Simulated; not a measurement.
Results of a calculation; reference values are marked as such.
Q: Coulomb parameter of the 6d shell of the lawrencium ion Lr+ in the model configuration [Rn] 5f14 6d1 7s1, as a second difference U = [E(n + 0.5) + E(n - 0.5) - 2 E(n)] / (0.5)^2 with all orbitals relaxed. "Bare": the charge of the atom changes with n. "Screened": the 7s shell takes up the change at fixed total charge, which measures U(6d,6d) + U(7s,7s) - 2 U(6d,7s). Level of theory: scalar-relativistic Kohn-Sham, r2SCAN, spin-unpolarised, spherical densities, finite nucleus; meta-GGA in the generalised Kohn-Sham scheme; Fermi nuclear charge, rms radius 5.95 fm (estimated from 0.836 A^(1/3) + 0.57 fm) (a radial shooting solver on a logarithmic mesh with Libxc functionals). Estimate both.

A: U(bare) = 7.204 eV, U(screened by 7s) = -0.149 eV, against the Slater integral F0(6d,6d) = 9.048 eV with frozen orbitals.

Time and hardware: 5 timed runs behind this needed 0.14 to 0.18 s of wall time each (median 0.16 s), on one thread (processor not recorded).
